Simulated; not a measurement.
Born–Oppenheimer molecular dynamics of C$_{2}$H$_{5}$PSi (9 atoms, charge 0, multiplicity 1). It goes on from the last frame of an earlier run, with new velocities.

All numbers below come from UKS B3LYP/STO-3G.

```
ensemble                      : NVE (Milne-controlled integrator)
time step                     : 0.5 fs
steps asked                   : 166
starting velocities drawn for : 2000 K
seed                          : 574688
```

First frame:

```xyz
9
Properties=species:S:1:pos:R:3
C 1.407 0.935 -1.846
C 0.845 0.659 -0.824
Si -0.019 0.391 0.767
P -1.774 -0.918 0.290
H 1.862 0.999 -2.795
H -0.393 1.582 1.421
H 0.757 -0.368 1.704
H -1.069 -1.952 -0.367
H -1.494 -1.686 1.442
```

What does the run give?

The run went to its last step.

```
steps done                                               : 166
time covered                                             : 83 fs
mean temperature over the second half                    : 1222 K
spread of the potential energy over the second half      : 18.7 meV per atom
mean potential energy of the second half above the start : 78.3 meV per atom
```

The conserved energy stayed within 0.083 meV per atom of its start (net change 0.0086 meV per atom), so the integration is sound. A run of 0.083 ps of so small a system gives no equilibrium averages. Limits of this set-up: minimal basis.

What happens to the structure?

The same pairs are bonded in the first frame and the last. Pairs count as bonded within 1.25 times the sum of covalent radii (0.12 Å more for H–H). Another seed would give other details.

How do temperature and energy run in time?


| time (fs) | T (K) | potential energy less start (eV) | conserved less start (meV/atom) |
| --- | --- | --- | --- |
| 0.0 | 2000 | 0.000 | 0.00 |
| 4.0 | 1247 | 0.681 | 0.01 |
| 8.0 | 1339 | 0.598 | 0.03 |
| 12.0 | 1141 | 0.778 | 0.02 |
| 16.0 | 924 | 0.974 | 0.02 |
| 20.0 | 967 | 0.935 | 0.01 |
| 24.0 | 849 | 1.042 | 0.02 |
| 28.0 | 918 | 0.979 | 0.01 |
| 32.0 | 1397 | 0.546 | 0.01 |
| 36.0 | 1441 | 0.506 | 0.02 |
| 40.0 | 1167 | 0.754 | 0.03 |
| 44.0 | 1390 | 0.552 | 0.02 |
| 48.0 | 1651 | 0.316 | 0.02 |
| 52.0 | 1174 | 0.748 | 0.03 |
| 56.0 | 1039 | 0.870 | 0.02 |
| 60.0 | 1227 | 0.699 | 0.01 |
| 64.0 | 1149 | 0.770 | 0.00 |
| 68.0 | 1186 | 0.736 | 0.02 |
| 72.0 | 1310 | 0.624 | 0.03 |
| 76.0 | 953 | 0.948 | 0.01 |
| 80.0 | 1094 | 0.820 | 0.02 |

Run time: 15 min on 1 CPU thread of a shared host.
